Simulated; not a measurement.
Starting geometry of a relaxation: Silanone (intended: SMILES O=[SiH2]), every atom displaced at random, sigma 0.30 A.

```xyz
4

Si    -0.3388     0.0586    -0.0773
O     -0.0519     1.3603     0.0074
H     -0.6846    -1.1164     0.1868
H      1.0754    -0.3026    -0.1169
```
Charge 0, spin multiplicity 1.

Method: PBE-D3(BJ)/def2-TZVP, restricted.

After 6 energy evaluations the energy has fallen by 98.5 kcal/mol and the intended bonds are there. The end point (C2v): minimum.

Final geometry:
```xyz
4

Si    -0.0088     0.0338     0.0002
O     -0.3973     1.5193     0.0066
H     -0.9854    -1.0882     0.1739
H      1.3917    -0.4650    -0.1807
```

Bonds are judged by distance (1.2 times the sum of covalent radii, 1.32 for bridging hydrogen, 1.5 where pieces are held stiffly; atoms across a flat four-ring of two O, N, S or halogen bridges, and doubly bridged s-block atoms, are not joined).
